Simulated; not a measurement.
Task: Coulomb parameter of the 4f shell of neutral ytterbium in the model configuration [Xe] 4f12 6s2 6p2, as a second difference U = [E(n + 0.5) + E(n - 0.5) - 2 E(n)] / (0.5)^2 with all orbitals relaxed. "Bare": the charge of the atom changes with n. "Screened": the 6p shell takes up the change at fixed total charge, which measures U(4f,4f) + U(6p,6p) - 2 U(4f,6p). Calculated with a radial shooting solver on a logarithmic mesh with Libxc functionals: Dirac Kohn-Sham, PBE, spin-unpolarised, spherical densities, finite nucleus; open shells are shared between the two j in proportion to 2j + 1; Fermi nuclear charge, rms radius 5.3108 fm. Estimate both.

Result: U(bare) = 17.210 eV, U(screened by 6p) = 10.821 eV, against the Slater integral F0(4f,4f) = 35.785 eV with frozen orbitals. The step up makes a negative ion, whose loosely bound charge lowers the bare value.

Run times: 5 timed runs behind this took 0.26 to 0.27 s of wall time each (median 0.27 s), on one thread (processor not recorded).
